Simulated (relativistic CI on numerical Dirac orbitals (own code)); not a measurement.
**Rf⁵⁺: q coefficients and field-shift factors**

Computed by Dirac-Coulomb-Breit CI, orbitals from a KLI potential per configuration, valence Slater integrals scaled by 0.85, P86 correlation energy added to each configuration, derivatives by finite differences, QED left out (own radial code, finite nucleus).

Configurations in the expansion (outside the closed core [Xe] 4f14 5d10 6s2): 5f13.6p6, 5f14.6p5, 5f13.6p5.6d, 5f12.6p6.6d, 5f12.6p6.7s, 5f13.6p5.6f, 5f12.6p6.7p, 5f14.6p4.6d. Levels of other configurations are missing.

With x = (α/α₀)² − 1 an excitation energy changes as ω = ω₀ + qx; K = 2q/ω₀ is the relative enhancement. Terms are leading LS components, so labels can repeat. The field-shift factor is F = δν/δ⟨r²⟩ for the transition from the lowest level.

Lowest level 5f13.6p6 2F°_7/2.

```tsv
Level	ω₀ (cm⁻¹)	q (cm⁻¹)	K	F (GHz/fm²)
5f13.6p6 2F°_5/2	23273.9	18390	1.58	11.1
5f14.6p5 2P°_3/2	90966.4	112900	2.48	-63.3
5f12.6p6.6d 4F_9/2	177986.9	-107800	-1.21	148
5f12.6p6.6d 2K_15/2	183674.4	-107800	-1.17	147
5f12.6p6.6d 4F_7/2	184653.3	-107100	-1.16	148
5f12.6p6.6d 4G_11/2	184688.4	-107500	-1.16	149
5f12.6p6.6d 2F_5/2	186732.0	-108300	-1.16	148
5f12.6p6.6d 4I_13/2	188802.0	-107200	-1.14	149
5f12.6p6.6d 2H_9/2	188962.3	-107100	-1.13	147
5f12.6p6.6d 2I_11/2	190201.4	-106800	-1.12	149
5f12.6p6.6d 4K_17/2	194931.3	-98520	-1.01	163
5f12.6p6.6d 2D_3/2	196450.5	-106200	-1.08	152
5f12.6p6.6d 4F_7/2	197631.2	-96700	-0.979	162
```

At this charge configurations can still be misplaced by up to about 7 % of their energy. Levels and lines within the n = 5 or 6 shells can be off by up to 10 % or somewhat more, and those that change n by about 2 %, since core polarisation is missing. Levels that differ in their count of f electrons can be misplaced by several ten thousand cm⁻¹, since the correlation energy of f electrons is missing or only estimated; rates across such gaps can be off by orders of magnitude.
